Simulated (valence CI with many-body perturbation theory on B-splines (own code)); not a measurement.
# E1 transitions of Rf XXIII

Computed by configuration interaction combined with many-body perturbation theory (CI+MBPT): four valence electrons over a frozen Dirac-Fock core [Xe] 4f14 5d10, a basis of 8 s, 8 p, 9 d, 9 f, 6 g, 3 h, 2 i functions for each j, with the one-electron correlation potential Σ1, the two-electron term Σ2, the three-electron term Σ3, Breit, model QED; selected CI, second order for the rest (own B-spline code, finite nucleus).

No measured spectrum was set against this ion. As an estimate, terms of the open shell hold to a few per cent of their energy, and close levels can change places; configurations with another count of f electrons can be misplaced by thousands of cm⁻¹. Core correlation moves these levels by up to 15000 cm⁻¹, and in measured spectra 5 to 20 % of such shifts remained as error; rates that hang on mixing are uncertain with them. The start configuration was taken from a lighter ion of the sequence.

Lines 51 to 100 of 206 in falling wavelength, among levels below 200210 cm⁻¹, chosen from the strongest by gf and those to the six lowest levels. Wavelengths and rates use the calculated energies, so an error of 2000 cm⁻¹ moves a line at 114.1 nm by 2.3 % and its rate by three times that or more. Electric multipoles are in the length gauge, E1 and E2 with the static RPA response of the core. Weak lines are less certain than strong ones. Lines between different terms over intervals too small for the method are left out, as are lines whose strength nearly cancels. Where a level lies close to another of its J and parity, the split of strength between their lines is uncertain. The highest levels of a list are the least certain.

Levels are named by their leading jj configuration (3d3/2^4 stands for four electrons in 3d with j = 3/2), which in mixed levels can hold well under half, so a name can repeat and another be missing. Letters in brackets count levels of one name in rising energy.

| λ vac (nm) | Upper | Lower | A (s⁻¹) | S (a.u.) with core polarisation | S without |
| --- | --- | --- | --- | --- | --- |
| 114.1 | (5f5/2^3 6s) J=4 | (5f5/2^2 6s^2) J=4 | 7.44e+04 | 4.90e-04 | 7.26e-04 |
| 113.8 | (5f5/2^2 5f7/2 6s) J=1 [a] | (5f5/2 5f7/2 6s^2) J=2 | 1.40e+05 | 3.06e-04 | 4.50e-04 |
| 113.1 | (5f5/2 5f7/2^2 6s) J=1 [a] | (5f7/2^2 6s^2) J=2 | 3.41e+05 | 7.30e-04 | 1.07e-03 |
| 111.9 | (5f5/2^2 5f7/2 6s) J=2 [b] | (5f5/2 5f7/2 6s^2) J=2 | 1.95e+04 | 6.76e-05 | 1.01e-04 |
| 109.9 | (5f5/2^2 5f7/2 6s) J=2 [c] | (5f5/2 5f7/2 6s^2) J=1 | 1.37e+05 | 4.50e-04 | 6.64e-04 |
| 109.0 | (5f5/2^2 5f7/2 6s) J=3 [b] | (5f5/2 5f7/2 6s^2) J=2 | 1.30e+05 | 5.82e-04 | 8.60e-04 |
| 108.9 | (5f5/2 5f7/2^2 6s) J=3 [b] | (5f7/2^2 6s^2) J=2 | 2.53e+05 | 1.13e-03 | 1.66e-03 |
| 108.5 | (5f5/2^2 5f7/2 6s) J=5 [a] | (5f5/2 5f7/2 6s^2) J=5 | 6.59e+02 | 4.57e-06 | 6.71e-06 |
| 108.3 | (5f5/2^2 5f7/2 6s) J=1 [b] | (5f5/2 5f7/2 6s^2) J=1 | 5.83e+04 | 1.10e-04 | 1.61e-04 |
| 106.9 | (5f5/2^2 5f7/2 6s) J=4 [d] | (5f7/2^2 6s^2) J=4 | 3.36e+04 | 1.83e-04 | 2.68e-04 |
| 106.9 | (5f5/2^2 5f7/2 6s) J=4 [a] | (5f5/2 5f7/2 6s^2) J=3 | 1.53e+05 | 8.29e-04 | 1.23e-03 |
| 106.7 | (5f5/2^2 5f7/2 6s) J=4 [a] | (5f5/2 5f7/2 6s^2) J=4 | 3.47e+04 | 1.87e-04 | 2.77e-04 |
| 105.7 | (5f5/2 5f7/2^2 6s) J=5 [a] | (5f7/2^2 6s^2) J=4 | 1.11e+05 | 7.11e-04 | 1.06e-03 |
| 105.2 | (5f5/2^2 5f7/2 6s) J=2 [a] | (5f5/2 5f7/2 6s^2) J=3 | 3.76e+04 | 1.08e-04 | 1.60e-04 |
| 104.0 | (5f5/2^2 5f7/2 6s) J=3 [a] | (5f5/2 5f7/2 6s^2) J=3 | 1.71e+04 | 6.64e-05 | 9.63e-05 |
| 103.8 | (5f5/2^2 5f7/2 6s) J=3 [c] | (5f5/2 5f7/2 6s^2) J=2 | 2.43e+05 | 9.39e-04 | 1.38e-03 |
| 103.8 | (5f5/2^2 5f7/2 6s) J=3 [a] | (5f5/2 5f7/2 6s^2) J=4 | 1.31e+04 | 5.05e-05 | 7.48e-05 |
| 103.8 | (5f5/2 5f7/2^2 6s) J=2 [b] | (5f7/2^2 6s^2) J=2 | 2.06e+05 | 5.68e-04 | 8.39e-04 |
| 103.3 | (5f5/2 5f7/2^2 6s) J=4 [a] | (5f7/2^2 6s^2) J=4 | 6.54e+04 | 3.20e-04 | 4.76e-04 |
| 102.4 | (5f5/2^3 6s) J=5 | (5f5/2^2 6s^2) J=4 | 3.43e+04 | 2.00e-04 | 2.95e-04 |
| 102.3 | (5f5/2 5f7/2^2 6s) J=1 [b] | (5f7/2^2 6s^2) J=2 | 1.70e+05 | 2.69e-04 | 3.90e-04 |
| 101.4 | (5f5/2^2 5f7/2 6s) J=5 [b] | (5f5/2 5f7/2 6s^2) J=4 | 1.19e+05 | 6.74e-04 | 1.01e-03 |
| 101.0 | (5f5/2 5f7/2^2 6s) J=6 [b] | (5f7/2^2 6s^2) J=6 | 2.18e+05 | 1.44e-03 | 2.14e-03 |
| 100.9 | (5f5/2^3 6s) J=1 | (5f5/2^2 6s^2) J=2 | 9.61e+05 | 1.46e-03 | 2.16e-03 |
| 100.2 | (5f5/2^2 5f7/2 6s) J=2 [c] | (5f5/2 5f7/2 6s^2) J=2 | 1.91e+04 | 4.75e-05 | 7.23e-05 |
| 99.20 | (5f5/2^2 5f7/2 6s) J=1 [c] | (5f5/2 5f7/2 6s^2) J=1 | 1.85e+05 | 2.67e-04 | 3.89e-04 |
| 99.17 | (5f5/2^2 5f7/2 6s) J=4 [a] | (5f5/2 5f7/2 6s^2) J=5 | 6.91e+01 | 3.00e-07 | 3.56e-07 |
| 98.96 | (5f5/2^2 5f7/2 6s) J=1 [b] | (5f5/2 5f7/2 6s^2) J=2 | 6.60e+05 | 9.46e-04 | 1.38e-03 |
| 97.63 | (5f5/2^2 5f7/2 6s) J=1 [a] | (5f5/2^2 6s^2) J=0 | 1.26e+05 | 1.74e-04 | 2.52e-04 |
| 96.73 | (5f5/2^3 6s) J=2 [a] | (5f5/2^2 6s^2) J=2 | 6.78e+05 | 1.51e-03 | 2.23e-03 |
| 96.62 | (5f5/2^2 5f7/2 6s) J=5 [c] | (5f5/2 5f7/2 6s^2) J=6 | 1.27e+05 | 6.21e-04 | 9.30e-04 |
| 96.49 | (5f5/2^2 5f7/2 6s) J=7 [b] | (5f5/2 5f7/2 6s^2) J=6 | 2.58e+04 | 1.72e-04 | 2.50e-04 |
| 95.93 | (5f5/2^2 5f7/2 6s) J=6 [c] | (5f5/2 5f7/2 6s^2) J=6 | 6.63e+05 | 3.76e-03 | 5.53e-03 |
| 95.61 | (5f5/2 5f7/2^2 6s) J=5 [b] | (5f7/2^2 6s^2) J=6 | 1.99e+04 | 9.46e-05 | 1.38e-04 |
| 95.60 | (5f5/2 5f7/2^2 6s) J=4 [b] | (5f7/2^2 6s^2) J=4 | 2.50e+05 | 9.69e-04 | 1.43e-03 |
| 95.07 | (5f5/2^2 5f7/2 6s) J=4 [b] | (5f5/2 5f7/2 6s^2) J=3 | 1.00e+05 | 3.83e-04 | 5.71e-04 |
| 94.92 | (5f5/2^2 5f7/2 6s) J=4 [b] | (5f5/2 5f7/2 6s^2) J=4 | 6.13e+04 | 2.33e-04 | 3.41e-04 |
| 94.58 | (5f5/2^2 5f7/2 6s) J=5 [b] | (5f5/2 5f7/2 6s^2) J=5 | 6.24e+04 | 2.87e-04 | 4.23e-04 |
| 94.18 | (5f5/2^2 5f7/2 6s) J=3 [d] | (5f5/2 5f7/2 6s^2) J=2 | 9.69e+04 | 2.80e-04 | 4.12e-04 |
| 93.30 | (5f5/2 5f7/2^2 6s) J=5 [b] | (5f7/2^2 6s^2) J=4 | 9.70e+03 | 4.28e-05 | 6.50e-05 |
| 93.20 | (5f5/2 5f7/2^2 6s) J=4 [c] | (5f7/2^2 6s^2) J=4 | 2.08e+04 | 7.47e-05 | 1.07e-04 |
| 93.10 | (5f5/2^2 5f7/2 6s) J=2 [b] | (5f5/2 5f7/2 6s^2) J=3 | 1.81e+03 | 3.61e-06 | 5.18e-06 |
| 92.83 | (5f5/2 6s^2 6p1/2) J=3 | (5f5/2^3 6s) J=4 | 5.86e+04 | 1.62e-04 | 2.32e-04 |
| 91.91 | (5f5/2^2 5f7/2 6s) J=4 [c] | (5f5/2 5f7/2 6s^2) J=3 | 1.70e+05 | 5.87e-04 | 8.65e-04 |
| 91.77 | (5f5/2^2 5f7/2 6s) J=4 [c] | (5f5/2 5f7/2 6s^2) J=4 | 1.15e+03 | 3.94e-06 | 5.02e-06 |
| 91.09 | (5f5/2^2 5f7/2 6s) J=3 [b] | (5f5/2 5f7/2 6s^2) J=3 | 3.43e+05 | 8.96e-04 | 1.32e-03 |
| 90.95 | (5f5/2^2 5f7/2 6s) J=3 [b] | (5f5/2 5f7/2 6s^2) J=4 | 2.55e+04 | 6.64e-05 | 9.69e-05 |
| 90.79 | (5f5/2 5f7/2^2 6s) J=5 [c] | (5f7/2^2 6s^2) J=6 | 1.75e+05 | 7.10e-04 | 1.04e-03 |
| 90.70 | (5f5/2^2 5f7/2 6s) J=2 [d] | (5f5/2 5f7/2 6s^2) J=2 | 1.74e+05 | 3.20e-04 | 4.72e-04 |
| 89.68 | (5f5/2^3 6s) J=2 [b] | (5f5/2^2 6s^2) J=2 | 3.53e+03 | 6.27e-06 | 8.16e-06 |

Time and hardware: the run behind this needed 7.4 min on one thread of Arm Neoverse V1. The host was shared with other jobs.
